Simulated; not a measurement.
Results of a calculation; reference values are marked as such.
Problem. All-electron atom: Bh3+ in [Rn] 5f14 6d4. Code: a radial shooting solver on a logarithmic mesh with Libxc functionals. Model: Dirac Kohn-Sham, PBE, spin-unpolarised, spherical densities, finite nucleus; open shells are shared between the two j in proportion to 2j + 1; Fermi nuclear charge, rms radius 5.97 fm (estimated from 0.836 A^(1/3) + 0.57 fm). Some entries of the table are withheld. Estimate them.

orbital,occ.,eigenvalue (hartree),<r^2> (bohr^2)
1s1/2,2,-6220.772,0.0001652
2s1/2,2,-1237.048,0.002367
2p1/2,2,(1),0.001554
2p3/2,4,(2),0.002704
3s1/2,2,-327.6343,0.01551
3p1/2,2,-311.0190,0.01364
3p3/2,4,-237.2581,0.01962
3d3/2,4,-211.2027,0.01443
3d5/2,6,-197.8882,0.01597
4s1/2,2,-91.63281,(3)
4p1/2,2,-83.64701,(4)
4p3/2,4,-63.02912,(5)
4d3/2,4,-50.53867,0.08905
4d5/2,6,-47.05219,0.09623
4f5/2,6,-30.61518,0.08406
4f7/2,8,-29.61021,0.08727
5s1/2,2,(6),0.2769
5p1/2,2,-19.77420,0.2901
5p3/2,4,-14.10928,0.3934
5d3/2,4,-9.05685,0.4567
5d5/2,6,-8.23609,0.4960
6s1/2,2,-4.60622,1.240
6p1/2,2,-3.46096,1.465
5f5/2,6,-2.44905,0.7924
6p3/2,4,-2.43371,2.154
5f7/2,8,-2.29862,0.8362
6d3/2,1.6,-1.17950,3.887
6d5/2,2.4,-1.10076,4.330

Solution. 
(1) 2p1/2 eigenvalue (hartree): -1202.499
(2) 2p3/2 eigenvalue (hartree): -894.1550
(3) 4s1/2 <r^2> (bohr^2): 0.07005
(4) 4p1/2 <r^2> (bohr^2): 0.06836
(5) 4p3/2 <r^2> (bohr^2): 0.09293
(6) 5s1/2 eigenvalue (hartree): -23.23632

Run time: the calculation behind this needed 0.27 s on one thread (processor not recorded).
